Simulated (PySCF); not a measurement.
# Radial density of Np (neptunium, neutral)

B97-3, [Rn] 5f4 6d1 7s2, one real determinant. Calculation: PySCF 2.14, in cc-pVDZ-X2C; the spin-free X2C one-electron Hamiltonian (Gaussian nucleus).

| r (bohr) | 4πr²ρ (e/bohr) | 4πr²(ρα − ρβ) |
| --- | --- | --- |
| 0.0110 | 132.2 | 0.0005 |
| 0.0184 | 118.6 | 0.0011 |
| 0.0310 | 165.9 | 0.0029 |
| 0.0521 | 169.6 | 0.0082 |
| 0.0877 | 153.5 | 0.0693 |
| 0.147 | 151.6 | 0.4048 |
| 0.248 | 119.7 | 0.7843 |
| 0.417 | 74.57 | 0.0106 |
| 0.702 | 38.66 | 1.9835 |
| 1.18 | 15.60 | 3.2311 |
| 1.99 | 5.783 | 1.3629 |
| 3.34 | 1.233 | 0.3719 |
| 5.62 | 0.3065 | 0.0394 |
| 9.45 | 0.006508 | -0.0013 |

Densities and radii are taken from the X2C orbitals without a picture-change correction, which distorts them close to the nucleus.

⟨L²⟩ = 40.11 against 72 for a pure L term, so this real determinant mixes terms. Spin-orbit coupling, absent here, splits the open shell strongly.
